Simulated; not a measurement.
Reaction (redistribution): `C[Se][AlH][BH]S` + `CO[SiH](F)OC` → `CO[SiH](F)[Se]C` + `C[O][AlH][BH]S`

Program: an electronic-structure code. Geometries: PBE0-D4/def2-TZVP. ΔE: electronic, gas phase. CCSD(T)/CBS is the MP2 limit (def2-TZVPP, def2-QZVPP) plus CCSD(T) − MP2 in def2-TZVPP, frozen cores. DFT in def2-TZVPP. B3LYP here is the variant with VWN-RPA as its local correlation; programs differ in this. For Se outer-core shells are correlated without core-valence functions, which leaves a few kJ/mol of doubt a bond. Scalar relativity is left out up to krypton. One conformer a species, not always the lowest.

```
             level  ΔE (kJ/mol)  difference from CCSD(T)/CBS
            PBE-D4         42.0                         -7.3
         r2SCAN-D4         48.0                         -1.3
           PBE0-D4         48.0                         -1.3
          B3LYP-D4         45.6                         -3.7
           ωB97M-V         47.6                         -1.7
            r2SCAN         47.9                         -1.4
    MP2/def2-TZVPP         48.8                         -0.5
SCS-MP2/def2-TZVPP         49.2                         -0.1
      HF/CBS(def2)         61.1                         11.8
    CCSD/CBS(def2)         50.4                          1.1
       CCSD(T)/CBS         49.3                            0
```

Largest T1 diagnostic among the species: 0.015.

In def2-TZVPP, CCSD(T) changes the Hartree–Fock value by −10.7 kJ/mol (the triples alone add −1.1 kJ/mol) and MP2 changes it by −13.0 kJ/mol. From PBE to PBE0 (25 % exact exchange), in def2-TZVPP and without D4, ΔE moves by +5.8 kJ/mol.

CCSD(T)/CBS has its own doubt, a few kJ/mol and more with outer-core shells, so smaller differences from it don't rank the levels.

Wall-clock times of runs on species here (11 to 13 atoms): PBE-D4/def2-TZVPP single point (4 runs), 2.6 to 7.5 s each on 2 to 4 threads, plus one NVIDIA H100 GPU for 2 of the runs; PBE0-D4/def2-TZVP relaxation (4 runs), 47 s to 1.7 min each on 2 to 4 threads, plus one NVIDIA H100 GPU for 2 of the runs. They ran on various AMD EPYC, Arm Neoverse and Intel Xeon processors (where recorded). Some hosts and some GPUs were shared, so the times are rough. The program was a development build.
